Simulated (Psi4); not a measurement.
Cl$_{4}$Hf, charge +1, doublet, geometry from GFN2-xTB (such geometries of metal compounds can be far from the true shape) (the multiplicity is a formal guess) (core potentials on Hf).

Here is a job for Psi4.
```
memory 2 GB

molecule {
1 2
  Hf    0.08059217    0.15974524   -0.31583395
  Cl    1.88800078   -1.40121046   -0.41401023
  Cl    0.89132428    0.80531236    1.70529365
  Cl   -1.81572992    1.54446166    0.13078682
  Cl   -1.30492670   -1.62513166   -0.08442056
}

set basis def2-sv(p)
set reference uks

energy('pbe')
print_variables()
```

Task: What is the computed number of basis functions (PBE/def2-SV(P) (Psi4 1.11))?

Result: 97

Task: Give the nuclear repulsion energy at the level PBE/def2-SV(P).

Result: 448.5744 Eh

Task: What total energy does PBE/def2-SV(P) give?

Result: -1887.382108 Ha

Task: What is the computed <S^2> (PBE/def2-SV(P))?

Result: 0.752

These values belong to the state on which the SCF converged, which isn't shown to be the lowest.
